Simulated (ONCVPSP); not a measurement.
# Dy: ONCV pseudisation with PBE, scalar-relativistic reference atom.

ONCVPSP 4.0.1 was run on this input:

```
# ATOM AND REFERENCE CONFIGURATION
# atsym  z   nc   nv     iexc    psfile
  Dy 66.00    9    4        4      upf
#
#   n    l    f
    1    0    2.00
    2    0    2.00
    2    1    6.00
    3    0    2.00
    3    1    6.00
    3    2   10.00
    4    0    2.00
    4    1    6.00
    4    2   10.00
    4    3   10.00
    5    0    2.00
    5    1    6.00
    6    0    2.00
#
# PSEUDOPOTENTIAL AND OPTIMIZATION
# lmax
    3
#
#   l,   rc,      ep,       ncon, nbas, qcut
    0    2.30    0.00    5    9    5.00
    1    0.50    0.00    4    8   14.40
    2    2.50    0.12    3    6    4.30
    3    1.00    0.00    3    7   17.80
#
# LOCAL POTENTIAL
# lloc, lpopt,  rc(5),   dvloc0
    4    5    0.35   -1.00
#
# VANDERBILT-KLEINMAN-BYLANDER PROJECTORs
# l, nproj, debl
    0    3    2.20
    1    2    1.70
    2    2    0.90
    3    3    3.70
#
# MODEL CORE CHARGE
# icmod, fcfact, rcfact
    3    2.00    1.30
#
# LOG DERIVATIVE ANALYSIS
# epsh1, epsh2, depsh
   -3.00    5.00    0.02
#
# OUTPUT GRID
# rlmax, drl
    6.00    0.01
#
# TEST CONFIGURATIONS
# ncnf
    4
# nvcnf
#   n    l    f
    4
    4    3   10.00
    5    0    2.00
    5    1    6.00
    6    0    1.00
#
    4
    4    3   10.00
    5    0    2.00
    5    1    6.00
    6    0    0.00
#
    4
    4    3    9.00
    5    0    2.00
    5    1    6.00
    6    0    0.00
#
    4
    4    3    9.00
    5    0    2.00
    5    1    6.00
    6    0    2.00
#
```

Command:

```bash
oncvpsp.x < Dy.dat > Dy.out
```

The program printed (shortened: citation, most of the input echo, consistency checks and plot data are left out):

```
ONCVPSP  (Optimized Norm-Conservinng Vanderbilt PSeudopotential)
scalar-relativistic version 4.0.1

sratom123: lschfb convergence ERROR n,l,iter=   4   3   4
```

The run stopped because the all-electron bound-state solver failed for one shell.

The run took about 0.07 s on one core of a shared server CPU.
